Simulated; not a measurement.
Md VII, configuration [Rn] 5f9. Method: Dirac Kohn-Sham, PBE, spin-unpolarised, spherical densities, point nucleus; open shells are shared between the two j in proportion to 2j + 1; computed with a radial shooting solver on a logarithmic mesh with Libxc functionals.

Radial electron density D(r) = 4 pi r^2 rho(r):

r (bohr)  D(r) (e/bohr)
0.000776          29.69
0.001043          41.91
0.001403          58.05
0.001901          79.02
0.002556          103.1
0.003436          128.5
0.00462           151.1
0.006261          165.0
0.008418          164.9
0.01132           153.4
0.01522           143.6
0.02046           153.4
0.02773           183.7
0.03728           200.0
0.05012           179.1
0.06738           164.0
0.09132           192.3
0.1228            184.4
0.1651            133.6
0.2219            143.3
0.3008            130.9
0.4044            68.91
0.5437            53.37
0.731             43.42
0.9907            25.13
1.332             13.47
1.791             4.573
2.408            0.6767
3.263           0.02944
4.387         0.0002911

D(r) has 4 maxima, at r = 0.00723, 0.0364, 0.104, 0.250 bohr, and minima at 0.0157, 0.0642, 0.180 bohr, inside which lie 2.13, 10.75, 30.22 electrons.

Time and hardware: the run behind this took 0.23 s of wall time on one thread (processor not recorded).
